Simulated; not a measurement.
Results of a calculation; reference values are marked as such.
Ho I, configuration [Kr] 4d10 4f11 5s2 5p5 6s2 5f1 (not the ground configuration).

Level of theory: Dirac Kohn-Sham, PBE, spin-unpolarised, spherical densities, finite nucleus; open shells are shared between the two j in proportion to 2j + 1; Fermi nuclear charge, rms radius 5.2022 fm (a radial shooting solver on a logarithmic mesh with Libxc functionals).

Energy parts (eV):
total: -343574.82
kinetic: 377958.63
electron-nucleus: -847951.38
Hartree: 133803.42
exchange-correlation: -7385.49

Orbitals (lengths in bohr, moments of r in powers of bohr; r(max) is where P^2 peaks; r(90%) holds 90 % of the orbital's charge):
orbital      occ.  eigenvalue (eV)   r(max)  r(90%)      <r^2>
1s1/2           2        -55434.02  0.01311  0.0376  0.0005883
2s1/2           2        -9275.674  0.07479   0.136   0.009111
2p1/2           2        -8829.798  0.05625   0.120   0.006581
2p3/2           4        -7972.848  0.06237   0.130   0.007804
3s1/2           2        -2079.013   0.2115   0.337    0.06028
3p1/2           2        -1883.721   0.1990   0.329    0.05587
3p3/2           4        -1704.717   0.2117   0.348    0.06277
3d3/2           4        -1369.607   0.1675   0.320    0.04960
3d5/2           6        -1330.493   0.1711   0.326    0.05151
4s1/2           2        -418.4906   0.4843   0.746     0.3043
4p1/2           2        -340.9236   0.4870   0.770     0.3185
4p3/2           4        -300.8320   0.5143   0.815     0.3568
4d3/2           4        -173.0939   0.5183   0.889     0.4052
4d5/2           6        -165.8252   0.5271   0.905     0.4204
5s1/2           2         -60.0255    1.133    1.83      1.804
5p1/2     1.66667         -38.8300    1.234    2.08      2.286
5p3/2     3.33333         -33.5856    1.315    2.23      2.623
4f5/2     4.71429         -13.4816   0.5215    1.42     0.8963
4f7/2     6.28571         -12.4907   0.5268    1.45     0.9374
6s1/2           2          -8.7185    3.047    4.98      13.33
5f5/2    0.428571          -0.4254    16.09    23.4      305.3
5f7/2    0.571429          -0.4253    16.09    23.4      305.4

The highest occupied level is 5f7/2 at -0.425 eV. Summed over all electrons, <r^2> = 366.2 bohr^2, which gives a Langevin (diamagnetic) susceptibility term of -290 x 10^-6 cm^3/mol.

The calculation behind this took 0.27 s on one thread (processor not recorded).
